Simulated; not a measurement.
All-electron atom: neutral oxygen in [He] 2s2 2p4. Calculated with a radial shooting solver on a logarithmic mesh with Libxc functionals: Dirac Kohn-Sham, exchange-only LDA, spin-unpolarised, spherical densities, point nucleus; open shells fill j = l - 1/2 first.

Unscreened Slater integrals over Kohn-Sham orbitals (eV). Large and small components are both included.

F0(2p3/2,2p3/2): 19.970
F2(2p3/2,2p3/2): 8.7260
F0(2p3/2,2p1/2): 19.989
G2(2p3/2,2p1/2): 8.7317
F0(2p3/2,2s1/2): 20.689
G1(2p3/2,2s1/2): 12.426
F0(2p3/2,1s1/2): 29.525
G1(2p3/2,1s1/2): 3.0017
F0(2p1/2,2p1/2): 20.007
F0(2p1/2,2s1/2): 20.708
G1(2p1/2,2s1/2): 12.435
F0(2p1/2,1s1/2): 29.580
G1(2p1/2,1s1/2): 3.0124
F0(2s1/2,2s1/2): 21.581
F0(2s1/2,1s1/2): 30.888
G0(2s1/2,1s1/2): 2.2114
F0(1s1/2,1s1/2): 127.80

Run time: the run behind this needed 0.06 s (wall time) on one thread (processor not recorded).
